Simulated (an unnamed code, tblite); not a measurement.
Cost and result up the ladder for Fe(3-CNacac)3 (C18H18FeN3O6) (46 atoms). Total charge 0; doublet. Geometry: PBE-D4/def2-SVP.

```xyz
46

Fe   -0.060   -0.009    0.169
O     0.784   -1.654    0.578
C     1.872   -2.065    0.063
C     2.282   -3.474    0.401
C     2.719   -1.263   -0.776
C     3.911   -1.856   -1.288
N     4.891   -2.347   -1.716
C     2.488    0.123   -1.041
C     3.511    0.918   -1.809
O     1.458    0.768   -0.649
H     2.403   -4.072   -0.525
H     3.265   -3.486    0.914
H     1.515   -3.937    1.047
H     3.715    0.444   -2.791
H     3.143    1.949   -1.957
H     4.477    0.941   -1.264
O    -1.671   -0.742    0.886
C    -2.076   -0.669    2.089
C    -3.398   -1.329    2.383
C    -1.364   -0.016    3.146
C    -1.940   -0.013    4.450
N    -2.415   -0.010    5.527
C    -0.098    0.626    2.959
C     0.583    1.278    4.135
O     0.519    0.692    1.849
H    -3.266   -2.140    3.129
H    -4.106   -0.603    2.832
H    -3.821   -1.746    1.453
H     0.728    0.548    4.956
H     1.556    1.692    3.818
H    -0.053    2.089    4.545
O    -0.502   -0.754   -1.512
C    -0.949   -0.093   -2.509
C    -1.096   -0.862   -3.796
C    -1.324    1.286   -2.458
C    -1.796    1.898   -3.658
N    -2.180    2.404   -4.648
C    -1.347    2.062   -1.251
C    -1.892    3.466   -1.281
O    -0.952    1.635   -0.119
H    -2.162   -0.911   -4.100
H    -0.558   -0.351   -4.620
H    -0.701   -1.884   -3.663
H    -2.946    3.472   -1.627
H    -1.826    3.910   -0.272
H    -1.321    4.086   -2.002
```

The unnamed code on 2 threads of AMD EPYC 7R13 on a shared host and a share (18 GiB) of an NVIDIA H100 80GB HBM3. Times are rough, summed over both states, and most runs start from the orbitals of an earlier one. PBE0-D4/def2-TZVP serves as the yardstick here, not as an exact answer. Differences are given only for rows in sets of like size (and for xTB, whose basis is part of the method), since another set adds its own error. The other state is a quartet at its own geometry.

The 6-31G sets use Cartesian d functions. The xTB rows come from tblite. B3LYP takes the VWN-RPA correlation. Correlated methods freeze 32 core orbitals; core or outer-core shells of Fe are correlated, in sets that lack core-valence functions. The rows differ in basis, and correlated rows in double-zeta sets carry the largest basis error. Single mean-field runs in def2-TZVP are fitted with def2-universal-jkfit.

Run but left out: HF/6-31G, HF/def2-SVP, HF/def2-TZVP, MP2/def2-SVP (doublet: ⟨S²⟩ 1.06 to 1.35, where a pure state has 0.75).

Correlated methods converge slowly with the basis, most of all in double-zeta sets.

xTB has no spin-polarisation term.

| level | functions | quartet − doublet (eV) | difference from PBE0-D4/def2-TZVP (eV) | remarks |
| --- | --- | --- | --- | --- |
| r2SCAN-D4/def2-TZVP (with forces) | 990 | 0.45 | 0.27 | – |
| B3LYP-D4/6-31G | 308 | 0.22 | – | – |
| GFN2-xTB | 135 | 2.01 | 1.84 | – |
| RPA@PBE/def2-SVP | 499 | 0.31 | – | – |
| PBE0-D4/def2-TZVP (with forces) | 990 | 0.17 | 0.00 | – |
| PBE-D4/def2-TZVP | 990 | 0.60 | 0.43 | – |
| r2SCANh-D4/def2-TZVP | 990 | 0.30 | 0.13 | spin-contaminated (⟨S²⟩ 0.85) (doublet) |
| B3LYP-D4/def2-TZVP | 990 | 0.31 | 0.13 | – |
| GFN1-xTB | 153 | 1.57 | 1.39 | – |

Task: Estimate how long each takes.

Result: B3LYP-D4/6-31G 28 s; PBE-D4/def2-TZVP 28 s; RPA@PBE/def2-SVP 30 s; PBE0-D4/def2-TZVP (with forces) 40 s; B3LYP-D4/def2-TZVP 43 s; r2SCANh-D4/def2-TZVP 61 s; r2SCAN-D4/def2-TZVP (with forces) 75 s. On shared hardware such times vary by a factor of up to 3.
